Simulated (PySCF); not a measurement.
An unknown gives this computed stick spectrum. The calculation used TDDFT CAM-B3LYP/def2-SVPD, vertical, gas phase, core orbitals frozen in the response (PySCF 2.14.0, density-fitted response routines). Geometries: GFN2-xTB, one conformer each.

| state | E (eV) | f |
| --- | --- | --- |
| S1 | 4.78 | 0.412 |
| S2 | 5.08 | 0.0001 |
| S3 | 5.71 | 0.0000 |
| S4 | 6.24 | 0.0001 |
| S5 | 6.70 | 0.0027 |
| S6 | 6.71 | 0.013 |
| S7 | 6.76 | 0.076 |
| S8 | 6.91 | 0.0045 |

Problem. Which structure fits? All have the formula C5H5NO2Si.
A. `N#C/C=C\C(=O)[SiH2]C=O`
B. `C(=C(/C#N)O[SiH2]O)/C#C`
C. `N#C[C@H]1CC(=O)[SiH2]C1=O`
D. `C#C[C@@H](C#N)C(=O)O[SiH3]`

Solution. B. Its S1 lies at 4.78 eV; the nearest of the others has S1 at 5.72 eV. S1 is HOMO→LUMO (94%). Löwdin shares by element: HOMO carbon 70% or more (atoms not listed hold the other 30%); LUMO carbon 53% or more, nitrogen 14% (atoms not listed hold the other 33%). At the same level the other candidates give, for their lowest levels:
- `N#C/C=C\C(=O)[SiH2]C=O`: 2.85 eV (f 0.008); 3.19 eV (f 0.002); 4.81 eV (f 0.014); 5.14 eV (f 0.312); 5.26 eV (f 0.010); T1 2.29 eV; HOMO -8.82, LUMO -1.98 eV
- `N#C[C@H]1CC(=O)[SiH2]C1=O`: 2.94 eV (f 0.001); 3.43 eV (f 0.000); 5.15 eV (f 0.001); 5.64 eV (f 0.001); 6.13 eV (f 0.047); T1 2.41 eV; HOMO -8.67, LUMO -1.63 eV
- `C#C[C@@H](C#N)C(=O)O[SiH3]`: 5.72 eV (f 0.007); 6.51 eV (f 0.001); 6.82 eV (f 0.005); 6.84 eV (f 0.006); 7.53 eV (f 0.006); T1 5.17 eV; HOMO -9.95, LUMO 0.15 eV

Conformer computed: `[CH:1]#[C:2]/[CH:3]=[C:4](\[C:5]#[N:6])[O:7][SiH2:8][OH:9]`: C3–C4–O7–Si8 -177°, C4–O7–Si8–O9 -176°, H–O9–Si8–O7 -40°.
Triplets come from the Tamm–Dancoff approximation.

Cost: 4 timed runs behind this (TDDFT CAM-B3LYP/def2-SVPD; inputs of 14 atoms) took 43 s to 3.6 min of wall time each, on one thread of various Arm Neoverse and Intel Xeon processors. The hosts were shared with other jobs.
